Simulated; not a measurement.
A set of 12 reactions (redistribution), with CCSD(T)/CBS values in kJ/mol:

```json
{"reaction": "`F[SiH2]S[SiH2]Cl` + `FC[SiH2]Br` → `F[SiH](F)S[SiH2]Cl` + `C[SiH2]Br`", "ΔE": "-270.8"}
{"reaction": "`C[Se]BCF` + `F[CH2][AlH][F]` → `C[Se][AlH][F]` + `FCBCF`", "ΔE": "-59.4"}
{"reaction": "`C[SiH2]S[SiH3]` + `COB(C)S` → `CO[SiH2]S[SiH3]` + `CB(C)S`", "ΔE": "25.5"}
{"reaction": "`FBCF` + `C/C(O)=N\\[SiH3]` → `OB(F)CF` + `C/C=N\\[SiH3]`", "ΔE": "-142.0"}
{"reaction": "`ClB1CCO1` + `[NH2][SnH2][Br]` → `BrB1CCO1` + `[NH2][SnH2][Cl]`", "ΔE": "14.5"}
{"reaction": "`[BH2][AlH][BH]O` + `BCC[SiH3]` → `[BH2][AlH][SiH3]` + `BCCBO`", "ΔE": "-53.0"}
{"reaction": "`OB(Cl)O[SiH3]` + `[SiH3][Ga]([Cl])[Cl]` → `OB([SiH3])Cl` + `[SiH3][O][Ga]([Cl])[Cl]`", "ΔE": "109.5"}
{"reaction": "`[ZnH][C]1=C[SiH2]1` + `FC([SiH3])S` → `F[CH]([SiH3])[ZnH]` + `SC1=C[SiH2]1`", "ΔE": "24.0"}
{"reaction": "`NBO[SiH3]` + `C=C[SiH2]CN` → `C=C[SiH2]BN` + `NCO[SiH3]`", "ΔE": "176.3"}
{"reaction": "`C[O][Al]([OH])[CH2]Cl` + `N=C([SiH3])Cl` → `C[O][Al]([OH])[Cl]` + `N=C([SiH3])CCl`", "ΔE": "-168.4"}
{"reaction": "`F[C@H](Cl)[Si@@H]1CO1` + `BCC[SiH3]` → `[SiH3]C[SiH]1CO1` + `BCC(F)Cl`", "ΔE": "-76.7"}
{"reaction": "`F[SiH2]S[SiH2]Cl` + `C[O][Ga]([NH2])[NH2]` → `CO[SiH2]S[SiH2]Cl` + `[NH2][Ga]([NH2])[F]`", "ΔE": "0.4"}
```

Calculated with an electronic-structure code (gas phase, PBE0-D4/def2-TZVP geometries, no zero-point term in ΔE). CBS: MP2 limit from def2 TZ/QZ plus the TZ coupled-cluster correction, frozen cores. Double bonds are as drawn, so ΔE can hold a change between cis and trans. Functionals use def2-TZVPP. B3LYP here is the variant with VWN-RPA as its local correlation; programs differ in this. def2 core potentials past Kr. For Br, Ga, Se, Sn outer-core shells are correlated without core-valence functions, which leaves a few kJ/mol of doubt a bond. Scalar relativity is left out up to krypton. One conformer a species, not always the lowest.

Q: Give the mean, mean absolute and largest difference (level minus CCSD(T)/CBS, kJ/mol) for: PBE-D4, PBE0-D4, B3LYP-D4, ωB97X-V, r2SCAN, B3LYP, HF/def2-TZVPP, SCS-MP2/def2-TZVPP, CCSD/def2-TZVPP, HF/def2-QZVPP, MP2/def2-QZVPP, SCS-MP2/def2-QZVPP, HF/CBS(def2), CCSD/CBS(def2). (Estimate.)

A: The calculation gave: 
```csv
level,mean,mean absolute,largest
PBE-D4,3.2,9.3,20.1
PBE0-D4,0.7,6.1,11.0
B3LYP-D4,1.3,5.1,10.7
ωB97X-V,0.0,4.4,11.2
r2SCAN,0.5,4.4,9.1
B3LYP,1.8,5.3,12.6
HF/def2-TZVPP,-3.4,7.4,-18.5
SCS-MP2/def2-TZVPP,-0.6,2.3,-8.1
CCSD/def2-TZVPP,-1.2,1.8,-3.7
HF/def2-QZVPP,-3.5,7.2,-18.4
MP2/def2-QZVPP,-0.7,3.3,-10.8
SCS-MP2/def2-QZVPP,-0.6,2.3,-6.1
HF/CBS(def2),-3.5,7.2,-18.4
CCSD/CBS(def2),-0.9,1.8,-4.4
```

The largest T1 diagnostic in the set is 0.015, for `[ZnH][C]1=C[SiH2]1` (customary mark 0.02).

CCSD(T)/CBS is a level of theory with its own doubt, and the functionals carry their triple-zeta basis error, so these figures describe this set and don't rank the functionals.

Wall times of runs on species here (7 to 14 atoms): PBE-D4/def2-TZVPP single point (46 runs), 1 to 16 s each on 2 to 4 threads, plus one NVIDIA H100 GPU for 2 of the runs; wB97X-V/def2-TZVPP single point (46 runs), 2.8 to 27 s each on 2 to 4 threads, plus one NVIDIA H100 GPU for 2 of the runs; MP2/def2-QZVPP single point (42 runs), 3.7 to 75 s each on 2 to 4 threads, plus one NVIDIA H100 GPU for 3 of the runs; PBE0-D4/def2-TZVP vibrational analysis (32 runs), 37 s to 8.5 min each on 2 to 4 threads, plus one NVIDIA H100 GPU for one of the runs. They ran on various AMD EPYC, Arm Neoverse and Intel Xeon processors (where recorded). Some hosts and some GPUs were shared, so the times are rough. The program was a development build.
